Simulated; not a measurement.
Reactions of C$_{3}$H$_{7}$NO, SMILES `NCCC=O`.

Gas-phase electronic energies from the program, PBE0-D4/def2-TZVP geometries. CCSD(T)/CBS adds triple-zeta CCSD(T) − MP2 to the extrapolated MP2 energy (def2 sets, frozen cores). This one scheme is used for every species. Functionals use def2-TZVPP. Each species was taken in one conformer, which may not be the lowest.

```tsv
reaction	PBE-D4 (kJ/mol)	CCSD/CBS(def2) (kJ/mol)	B2PLYP (kJ/mol)	r2SCAN-D4 (kJ/mol)	CCSD(T)/CBS(def2) (kJ/mol)
`NCCC=O` + `[CH]1=[N][AlH]1` → `O=C[C]1=[N][AlH]1` + `CCN`	-19	-17	-21	-18	-18
`NCCC=O` → `CCC(N)=O`	-119	-107	-114	-125	-108
`NCCC=O` + `OCF` → `O=CCOCF` + CH₃NH₂	46	51	46	44	50
`NCCC=O` + H₂O → `NCCO` + `C=O`	74	74	69	74	76
`NCCC=O` + `CBO` → `CBOCN` + acetaldehyde	21	27	21	21	27
`NCCC=O` + `BNC` → `BN(C)CN` + acetaldehyde	0	8	5	1	5
`NCCC=O` → `NCC1CO1`	81	90	94	83	89
`NCCC=O` + H₂ → `C=O` + `CCN`	-23	-32	-33	-23	-28
`NCCC=O` + `C=O` → `O=CCC=O` + CH₃NH₂	-26	-16	-21	-27	-17
```

Largest T1 diagnostic: 0.019, for `[CH]1=[N][AlH]1`.

Wall times of runs on species here: PBE0-D4/def2-TZVP vibrational analysis (15 runs), 0.15 s to 5.7 min each. They ran on 2 to 4 threads of Arm Neoverse V1 or Arm Neoverse V2 (where recorded). Some shared hosts; development build.
